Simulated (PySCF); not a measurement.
Mean polarisability (bohr³) of eight boron compounds: PBE beside M06-2X, computed with PySCF for isolated molecules in the bases named; differences from unrounded values. The eight are the first of their class met in an unordered collection, after screening for sound electronic states; none was chosen by its value. Each molecule has one DFT geometry for both levels.

```csv
molecule,basis,M06-2X,PBE,difference
"B(All)(F)(OH) (C₃H₆BFO), SMILES C=CCB(O)F",def2-TZVP,52.0,54.9,2.9
"B(H)(Cl)2(MeCN) (C2H4BCl2N), SMILES CC#N.ClBCl (of its parts, which are bonded in the computed structure), neutral, multiplicity 1",def2-TZVP,69.7,75.3,5.7
"B(H)(OH)(NMe2) (C₂H₈BNO), SMILES CN(C)BO",def2-TZVP,51.5,54.9,3.4
"CH₃BBr₂, SMILES CB(Br)Br",def2-TZVP,64.9,67.9,2.9
"C₂H₅BClN, SMILES C=CB(N)Cl",def2-TZVP,57.3,60.1,2.7
"B(F)(NHMe)(OMe) (C2H7BFNO), SMILES CNB(F)OC",def2-TZVP,49.3,52.5,3.3
"B(H)(Cl)(NMe2) (C₂H₇BClN), SMILES N(C)(BCl)C",def2-TZVP,59.8,63.0,3.2
"C3H7BO, SMILES C=CB(C)O",def2-TZVP,53.7,56.4,2.7
```

PBE lies below M06-2X in 0 and above it in 8 of the eight; the mean signed difference is 3.3 and the largest 5.7 bohr³.
